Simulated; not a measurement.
Reactions of `CSB(C)N`.

Calculated with an electronic-structure code (gas phase, PBE0-D4/def2-TZVP geometries, no zero-point term in ΔE). CCSD(T)/CBS is the MP2 limit (def2-TZVPP, def2-QZVPP) plus CCSD(T) − MP2 in def2-TZVPP, frozen cores. This one scheme is used for every species, atoms too. Functionals use def2-TZVPP. B3LYP here is the variant with VWN-RPA as its local correlation; programs differ in this. No spin–orbit coupling; open shells (•) take unrestricted orbitals. Spin–orbit coupling would lower the free atoms: a little for B, C, S. def2 core potentials past Kr. For Br, Te outer-core shells are correlated without core-valence functions, so the limit isn't a true one: a few kJ/mol of doubt a bond, and 10 to 20 or more in all where bonds break to atoms. Scalar relativity is left out up to krypton. One conformer a species, not always the lowest.

```tsv
reaction	CCSD(T)/CBS(def2) (eV)
`CSB(C)N` → B• + 2 C• + 8 H• + N• + S•	?
`CSB(C)N` + CH₃NH₂ → `CNB(C)N` + CH₃SH	-0.25
`CSB(C)N` + HBr → `CSB(C)Br` + NH₃	0.13
`CSB(C)N` + H₂Te → `CB(N)[TeH]` + CH₃SH	0.12
`CSB(C)N` + silanol → `CB(N)O[SiH3]` + CH₃SH	?
`CSB(C)N` + H–F → `CB(N)F` + CH₃SH	-0.72
`CSB(C)N` + NH₃ → `CB(N)N` + CH₃SH	?
`CSB(C)N` + `N[SiH](N)F` → `CN[SiH](N)F` + `CB(N)S`	0.31
`CSB(C)N` + `CNC=O` → `CN(C)C=O` + `CB(N)S`	0.07
`CSB(C)N` + H₂O → `CSB(C)O` + NH₃	-0.13
```

Problem. Fill in the missing values. (Estimate.)

Solution. The program gave: `CSB(C)N` → B• + 2 C• + 8 H• + N• + S•: +51.23 eV; `CSB(C)N` + silanol → `CB(N)O[SiH3]` + CH₃SH: -0.56 eV; `CSB(C)N` + NH₃ → `CB(N)N` + CH₃SH: -0.19 eV.

Largest T1 diagnostic: 0.015, for `CNC=O`.

Wall times of runs on species here (2 to 14 atoms): PBE0-D4/def2-TZVPP single point (21 runs), 0.15 to 3.4 s each; PBE0-D4/def2-TZVP relaxation (21 runs), 0.76 to 94 s each; MP2/def2-QZVPP single point (15 runs), 4.3 to 34 s each; PBE0-D4/def2-TZVP vibrational analysis (17 runs), 0.8 s to 3.2 min each. They ran on 2 to 4 threads of various AMD EPYC, Arm Neoverse and Intel Xeon processors (where recorded). Some hosts were shared, and the program was a development build.
